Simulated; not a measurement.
All-electron atom: Np42+ in [Kr] 4d10 4f5 (the NIST ground configuration).

All-electron calculation, scalar-relativistic Kohn-Sham, BLYP, spin-unpolarised, spherical densities, finite nucleus; Fermi nuclear charge, rms radius 5.7436 fm. Program: a radial shooting solver on a logarithmic mesh with Libxc functionals.

Energy parts (eV):
total: -753552.70
kinetic: 893844.82
electron-nucleus: -1820512.77
Hartree: 184304.58
exchange-correlation: -11189.33

Orbitals (lengths in bohr, moments of r in powers of bohr; r(max) is where P^2 peaks):
orbital  occ.  eigenvalue (eV)       <r^4>    r(max)
1s          2        -120774.8   1.850e-07  0.007972
2s          2        -24086.88  0.00002518   0.04751
2p          6        -20249.42  0.00002313   0.04070
3s          2        -7374.467   0.0008699    0.1343
3p          6        -6308.135    0.001035    0.1372
3d         10        -5403.860   0.0007914    0.1121
4s          2        -3025.363     0.01484    0.2927
4p          6        -2655.697     0.01927    0.3103
4d         10        -2302.413     0.02124    0.3084
4f          5        -1957.855     0.01742    0.2579

The highest occupied level is 4f at -1957.9 eV. For comparison, the ionisation energy in NIST's Atomic Spectra Database is 1990 eV (theoretical). In exact Kohn-Sham theory the highest level is minus the ionisation energy; the functional's error, spin-orbit coupling or QED terms that a run lacks, the filling of open shells and the uncertainty of a tabulated value can all part the two. The electron density at the nucleus is 7.46e+06 e/bohr^3 (large components only).

Beside tabulated values, note that spin-unpolarised runs miss the spin-polarisation part of the exchange energy of open shells, and scalar-relativistic runs lack spin-orbit coupling.

Time and hardware: the calculation behind this took 0.09 s on one thread (processor not recorded).
